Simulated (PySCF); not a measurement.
Be(Cl)(GeH3) (BeClGeH3), SMILES [GeH3][Be][Cl]. Heavy atoms are numbered as in [Be:1]([Cl:2])[GeH3:3]. Hydrogens are named by the atom that carries them.

Geometry: PBE0-D3(BJ)/def2-TZVP.

Computed with r2SCAN/def2-TZVPD in PySCF.

ESP charges are fitted to the potential on shells at 1.4 to 2.0 van der Waals radii. Atomic charges (e), one atom of each kind:

| atom | IAO | ESP fit | meta-Löwdin |
|---|---|---|---|
| Be1 | 1.33 | 0.35 | (withheld) |
| Cl2 | -0.79 | -0.21 | (withheld) |
| Ge3 (GeH3) | -0.37 | -0.06 | (withheld) |
| H on Ge3 | -0.06 | -0.03 | (withheld) |

Problem. Complete the blanks. (Estimate from the structure and the level; the computed values follow.)

Solution. 
- Be1, meta-Löwdin: 1.15
- Cl2, meta-Löwdin: -0.69
- Ge3 (GeH3), meta-Löwdin: -0.36
- H on Ge3, meta-Löwdin: -0.03
